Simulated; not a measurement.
Input (RPA@PBE/cc-pVTZ):

Input:
```yaml
crystal:
  periodic: [false, false, false]
  atoms:
    - {symbol: C, position_ang: [2.66862050, -0.07382175, -0.61353991]}
    - {symbol: C, position_ang: [1.17550568, 0.21824551, -0.72659158]}
    - {symbol: C, position_ang: [0.38935059, -0.27509102, 0.49549779]}
    - {symbol: C, position_ang: [-1.08439323, 0.03183206, 0.44291221]}
    - {symbol: C, position_ang: [-1.65120787, 0.87762972, 1.29953845]}
    - {symbol: C, position_ang: [-1.87886856, -0.66499777, -0.62567867]}
    - {symbol: H, position_ang: [3.09779971, 0.40901695, 0.26762802]}
    - {symbol: H, position_ang: [3.21239215, 0.28618963, -1.48875953]}
    - {symbol: H, position_ang: [2.85336974, -1.14713831, -0.52425562]}
    - {symbol: H, position_ang: [0.78235991, -0.24919951, -1.63295985]}
    - {symbol: H, position_ang: [1.01388174, 1.29425314, -0.83836023]}
    - {symbol: H, position_ang: [0.52805006, -1.35980667, 0.58291424]}
    - {symbol: H, position_ang: [0.81901500, 0.16966379, 1.39659988]}
    - {symbol: H, position_ang: [-2.71016274, 1.10227201, 1.26046616]}
    - {symbol: H, position_ang: [-1.07371040, 1.37273272, 2.07080194]}
    - {symbol: H, position_ang: [-2.93971477, -0.42706071, -0.55422325]}
    - {symbol: H, position_ang: [-1.76222250, -1.75034301, -0.54840086]}
    - {symbol: H, position_ang: [-1.53510079, -0.38336033, -1.62428049]}
basis:
  gaussian:
    orbitals: cc-pVTZ
hamiltonian:
  xc: pbe
magnetization: {spin_polarized: false}
correlation: {method: rpa, electrons: outside_noble_gas}
```

End of the output:

```
WARN dft: RAYON_NUM_THREADS=12 ignored (pool sized by the plan → 12); use --threads N
Functional definition: PBE
integrals: 1.31 GiB planned
1952 factors; integrals over basis functions are off by at most 1.4e-3 eV
0.45 GiB of the device are held for the grids
1.89 GiB of device memory are held for the factors and their scratch space
mean field: 2.92 GiB planned
mean field evaluation 1: about -6389.4694 eV, gradient 9.4e1 eV
mean field evaluation 2: about -6389.4475 eV, gradient 9.4e1 eV
mean field evaluation 4: about -6409.2840 eV, gradient 2.4e1 eV
mean field evaluation 8: about -6410.6827 eV, gradient 2.0e-1 eV
mean field evaluation 16: about -6410.6809 eV, gradient 1.4e-4 eV
mean field -6410.68092019 eV, -235.5881785016 hartree, gradient 7.5e-6 eV, S^2 0.000000; 0 other end points of the search recorded, 0 dependent functions left out
6 core orbitals not correlated
reference -6373.10569995 eV, -234.2073146271 hartree; 18, 18 occupied and 324, 324 virtual orbitals, 1952 factors
Total energy: -6420.57014060 eV, -235.9516006483 hartree
```
